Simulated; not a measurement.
`C#C[SiH2][GeH3]` + NH₃ → `N[SiH2][GeH3]` + acetylene at 500 K and 1 bar (ligand exchange at the Si–C bond).

Program: an electronic-structure code. Geometries: PBE0-D4/def2-TZVP. ΔE: electronic, gas phase. CCSD(T)/CBS adds triple-zeta CCSD(T) − MP2 to the extrapolated MP2 energy (def2 sets, frozen cores). This one scheme is used for every species. For Ge outer-core shells are correlated without core-valence functions, which leaves a few kJ/mol of doubt a bond. Scalar relativity is left out up to krypton. Each species was taken in one conformer, which may not be the lowest.

```
          species  CCSD(T)/CBS energy (Eh)  H − E (kJ/mol)  S (J/(mol·K))
`C#C[SiH2][GeH3]`              -2444.83967           204.1          421.1
              NH₃                -56.50880           108.2          211.8
  `N[SiH2][GeH3]`              -2424.12162           219.2          403.7
            `C#C`                -77.22717            90.7          225.3
```

H − E and S are ideal-gas, rigid-rotor, harmonic terms from PBE0-D4/def2-TZVP, for one conformer and one mirror image of each species. 1 Eh = 2625.50 kJ/mol, R = 8.31446 J/(mol·K).

Q: By hand: ΔE, ΔH, ΔS and ΔG.

A: ΔE = (-2424.12162) + (-77.22717) − (-2444.83967) − (-56.50880) = -0.00032 Eh = -0.8 kJ/mol. Δ(H − E) = 219.2 + 90.7 − 204.1 − 108.2 = -2.4, so ΔH = -3.2 kJ/mol. ΔS = 403.7 + 225.3 − 421.1 − 211.8 = -3.9 J/(mol·K). ΔG = -3.2 − 500 × (-3.9)/1000 = -1.3 kJ/mol.

Q: By hand: the equilibrium constant, and the temperature at which ΔG would vanish if ΔH and ΔS stayed fixed.

A: log₁₀ K = −ΔG/(RT ln 10) = 0.1. ΔG = 0 at ΔH/ΔS = 821 K, though so small a ΔH makes that figure unsure.

TΔS isn't small against ΔH here. The sign of ΔG lies within the doubt. A doubt of 5 kJ/mol in ΔE shifts log₁₀ K by 0.5 here. Other conformers and mirror images would add mixing entropy, several J/(mol·K) or more a flexible species. These are equilibria of isolated gas molecules and say nothing of rates. Largest T1 diagnostic: 0.013 (customary marks: 0.02 for closed shells, 0.045 for open ones).

Wall-clock times of runs on species here (4 to 10 atoms): PBE0-D4/def2-TZVP relaxation (4 runs), 2.4 to 36 s each; PBE0-D4/def2-TZVP vibrational analysis (4 runs), 6 s to 2.5 min each. They ran on 2 to 4 threads of various AMD EPYC and Arm Neoverse processors (where recorded). Some hosts were shared, so the times are rough. The program was a development build.
